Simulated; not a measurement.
ClK, triplet, at the geometry of the source list (a higher spin typed on purpose: for a closed-shell molecule this is an excited state).

Here is a job for the program.
Input:
```yaml
crystal:
  periodic: [false, false, false]
  atoms:
    - {symbol: K, position_ang: [-0.79280000, -0.70020000, -0.74460000]}
    - {symbol: Cl, position_ang: [0.79280000, 0.70020000, 0.74460000]}
basis:
  gaussian:
    orbitals: 6-311G__.json
hamiltonian:
  xc: pbe0
magnetization: {spin_polarized: true, initial_magnetization: 2}
```
The basis file holds 6-311G** in the JSON format of the Basis Set Exchange.

Task: Estimate the <S^2> that PBE0/6-311G** returns for this input.

Result: 2.002

Task: Estimate the total energy that PBE0/6-311G** returns for this input.

Result: -1059.7100 Eh
